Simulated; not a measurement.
Values are calculated unless marked as measured or tabulated.
All-electron atom: Fm I in [Rn] 5f11.5 6d0.5 7s2 (fractional occupations, a model configuration).

Level of theory: Dirac Kohn-Sham, PBE, spin-unpolarised, spherical densities, point nucleus; open shells fill j = l - 1/2 first (a radial shooting solver on a logarithmic mesh with Libxc functionals).

Energy parts (hartree):
part                       energy
total                 -34923.1801
kinetic                45298.9599
electron-nucleus      -92515.6157
Hartree                12854.9585
exchange-correlation    -561.4829

Orbitals (lengths in bohr, moments of r in powers of bohr; <r^-3> diverges for s and p1/2):
| orbital | occ. | eigenvalue (hartree) | <r^4> | <r^-3> |
|---|---|---|---|---|
| 1s1/2 | 2 | -5239.332 | 1.230e-07 | - |
| 2s1/2 | 2 | -1010.886 | 0.00001595 | - |
| 2p1/2 | 2 | -976.6369 | 8.893e-06 | - |
| 2p3/2 | 4 | -761.4191 | 0.00001968 | 48050 |
| 3s1/2 | 2 | -261.7422 | 0.0005674 | - |
| 3p1/2 | 2 | -246.3035 | 0.0004744 | - |
| 3p3/2 | 4 | -195.6263 | 0.0008439 | 12370 |
| 3d3/2 | 4 | -172.2741 | 0.0005222 | 2220 |
| 3d5/2 | 6 | -162.5586 | 0.0006115 | 1619 |
| 4s1/2 | 2 | -69.81782 | 0.01106 | - |
| 4p1/2 | 2 | -62.71985 | 0.01105 | - |
| 4p3/2 | 4 | -48.96234 | 0.01838 | 3419 |
| 4d3/2 | 4 | -38.02245 | 0.01837 | 586.4 |
| 4d5/2 | 6 | -35.58555 | 0.02099 | 414.8 |
| 4f5/2 | 6 | -21.17023 | 0.01954 | 107.6 |
| 4f7/2 | 8 | -20.49343 | 0.02081 | 99.48 |
| 5s1/2 | 2 | -16.07398 | 0.1803 | - |
| 5p1/2 | 2 | -13.15910 | 0.2088 | - |
| 5p3/2 | 4 | -9.59769 | 0.3525 | 879.2 |
| 5d3/2 | 4 | -5.39789 | 0.5431 | 129.3 |
| 5d5/2 | 6 | -4.87203 | 0.6331 | 89.65 |
| 6s1/2 | 2 | -2.26572 | 4.411 | - |
| 6p1/2 | 2 | -1.40002 | 7.241 | - |
| 6p3/2 | 4 | -0.85086 | 15.87 | 123.7 |
| 5f5/2 | 6 | -0.29673 | 4.940 | 12.37 |
| 5f7/2 | 5.5 | -0.22317 | 6.309 | 10.99 |
| 7s1/2 | 2 | -0.16441 | 406.3 | - |
| 6d3/2 | 0.5 | -0.04915 | 506.2 | 4.957 |
| 6d5/2 | 0 | -0.03130 | 959.8 | 2.730 |

The highest occupied level is 6d3/2 at -1.337 eV. The density falls to 0.001 e/bohr^3 at r = 5.06 bohr.

Cost: the calculation behind this needed 0.28 s on one thread (processor not recorded).
